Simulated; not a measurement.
Reactions of `CO[SiH]([SiH3])Cl`.

Computed with an electronic-structure code on PBE0-D4/def2-TZVP structures; ΔE is electronic, products minus reactants. CCSD(T)/CBS is the MP2 limit (def2-TZVPP, def2-QZVPP) plus CCSD(T) − MP2 in def2-TZVPP, frozen cores. This one scheme is used for every species. DFT in def2-TZVPP. B3LYP here is the variant with VWN-RPA as its local correlation; programs differ in this. Each species was taken in one conformer, which may not be the lowest.

| reaction | r2SCAN-D4 (kcal/mol) | B3LYP-D4 (kcal/mol) | CCSD(T)/CBS(def2) (kcal/mol) |
| --- | --- | --- | --- |
| `CO[SiH]([SiH3])Cl` → `[SiH3]Cl` + `CO[SiH]` | 50.9 | 45.1 | 46.5 |
| `CO[SiH]([SiH3])Cl` + H₂S → `CO[SiH](S)Cl` + SiH₄ | -15.7 | -14.9 | -15.7 |
| `CO[SiH]([SiH3])Cl` + H₂O → `O[SiH]([SiH3])Cl` + CH₃OH | 1.0 | 1.6 | 2.0 |
| `CO[SiH]([SiH3])Cl` + `BO` → `BO[SiH]([SiH3])Cl` + CH₃OH | 4.2 | 4.0 | 3.6 |
| `CO[SiH]([SiH3])Cl` → `[SiH3][SiH2]Cl` + `C=O` | 51.2 | 48.7 | 50.2 |
| `CO[SiH]([SiH3])Cl` + `N[SiH](Cl)Cl` → `[SiH3]N[SiH](Cl)Cl` + `CO[SiH2]Cl` | -11.8 | -12.8 | -13.8 |
| `CO[SiH]([SiH3])Cl` → `CO[SiH2]Cl` + `[SiH2]` | 61.4 | 55.4 | 55.6 |
| `CO[SiH]([SiH3])Cl` + NH₃ → `CO[SiH](N)[SiH3]` + HCl | 12.3 | 11.9 | 12.1 |
| `CO[SiH]([SiH3])Cl` + CH₃SH → `CO[SiH](Cl)SC` + SiH₄ | -16.4 | -16.0 | -16.6 |
| `CO[SiH]([SiH3])Cl` → `O[SiH]([SiH3])CCl` | 20.5 | 21.1 | 19.7 |

Largest T1 diagnostic: 0.015, for `CO[SiH]`.

Wall times of runs on species here: MP2/def2-QZVPP single point (12 runs), 4.5 to 32 s each. They ran on 2 to 4 threads of various AMD EPYC and Arm Neoverse processors (where recorded), plus one NVIDIA H100 GPU for 3 of the runs. Some shared hosts and GPUs; development build.
